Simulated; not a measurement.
All-electron atom: Rg in [Rn] 5f14 6d10 7s1 (a chosen configuration; the ground configuration is not known). Method: scalar-relativistic Kohn-Sham, LDA (Slater exchange, Perdew-Wang correlation), spin-polarised, spherical densities, finite nucleus; open shells are filled with parallel spins first (spin-orbit coupling, left out, can overturn this in heavy ions); Fermi nuclear charge, rms radius 6.05 fm (estimated from 0.836 A^(1/3) + 0.57 fm); computed with a radial shooting solver on a logarithmic mesh with Libxc functionals.

Unscreened Slater integrals over Kohn-Sham orbitals (hartree). They are taken over the spin-up orbitals.

integral,value
"F0(6d,6d)",0.48795
"F2(6d,6d)",0.25238
"F4(6d,6d)",0.16658
"F0(6d,7s)",0.39748
"G2(6d,7s)",0.14407
"F0(6d,6p)",0.57687
"F2(6d,6p)",0.27184
"G1(6d,6p)",0.29850
"G3(6d,6p)",0.18704
"F0(6d,5f)",0.62455
"F2(6d,5f)",0.17536
"F4(6d,5f)",0.085414
"G1(6d,5f)",0.057975
"G3(6d,5f)",0.051956
"G5(6d,5f)",0.041882
"F0(7s,7s)",0.35234
"F0(7s,6p)",0.43406
"G1(7s,6p)",0.046139
"F0(7s,5f)",0.45349
"G3(7s,5f)",0.017098
"F0(6p,6p)",0.75069
"F2(6p,6p)",0.41061
"F0(6p,5f)",0.88151
"F2(6p,5f)",0.35611
"G2(6p,5f)",0.17187
"G4(6p,5f)",0.13701
"F0(5f,5f)",1.2357
"F2(5f,5f)",0.62960
"F4(5f,5f)",0.41987
"F6(5f,5f)",0.31210

Time and hardware: the run behind this took 0.44 s on one thread (processor not recorded).
